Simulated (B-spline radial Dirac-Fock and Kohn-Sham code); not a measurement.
# Binding energies of Ds⁸⁴⁺

System: Ds⁸⁴⁺ in the configuration [Ar] 3d8 (predicted ground configuration); nuclear rms radius 6.0522 fm (A = 282).

The run's input, task.json:

```json
{"items": [{
  "Z": 110,
  "q": 84,
  "cfg": [[1, 0, 2], [2, 0, 2], [2, 1, 6], [3, 0, 2], [3, 1, 6], [3, 2, 8]],
  "A": 282,
  "rrms": 6.0522,
  "do": ["binding"]
}]}
```

Run with: `python xray_run.py task.json out`

Model: Dirac-Fock (average of configuration) total-energy differences with a finite nucleus, the Breit interaction including its frequency dependence, and self-energy and vacuum-polarisation corrections. Program: a radial atomic solver. Electron correlation is not included. Energies are counted from the vacuum level.

All terms are in eV, carry their sign (relaxation lowers the binding energy) and add up to the binding energy; ⟨r⟩ is the mean radius of the orbital in the initial state.

| subshell | −ε (Koopmans) | relaxation | Breit | QED | binding energy | ⟨r⟩ (bohr) |
| --- | --- | --- | --- | --- | --- | --- |
| 1s | 190165.4 | -66.43 | -912.30 | -495.59 | 188691.1 | 0.010 |
| 2s | 43855.4 | -21.15 | -127.67 | -94.42 | ? | 0.042 |
| 2p1/2 | 42849.0 | -27.43 | -212.41 | -18.89 | 42590.3 | 0.032 |
| 2p3/2 | 32978.7 | -18.45 | -92.51 | -14.69 | 32853.1 | 0.045 |
| 3s | 16235.6 | -3.32 | -31.05 | -22.74 | 16178.5 | 0.108 |
| 3p1/2 | 15786.9 | -4.33 | -50.16 | -5.46 | 15727.0 | 0.100 |
| 3p3/2 | 13250.1 | -2.59 | -21.30 | -4.99 | 13221.2 | 0.120 |
| 3d | 12356.7 | -3.54 | -16.52 | 0.12 | 12336.8 | 0.108 |

Q: Which binding energy belongs in the row of 2s?

A: 43612.2 eV, the sum of the terms in that row (to rounding).

For the deepest level, K (1s), the Breit terms make up -0.483 % of the binding energy, QED -0.263 % and orbital relaxation -0.035 %.

Spin-orbit splittings: 2p 9737.2 eV, 3p 2505.8 eV.

Going to the tabulated ground configuration of the next ion removes an electron from M4,5 (3d), computed at 12336.8 eV. NIST lists 12140 ± 200 eV as the ionisation energy of this species (theoretical), -196.80 eV from the computed value, within the stated uncertainty.
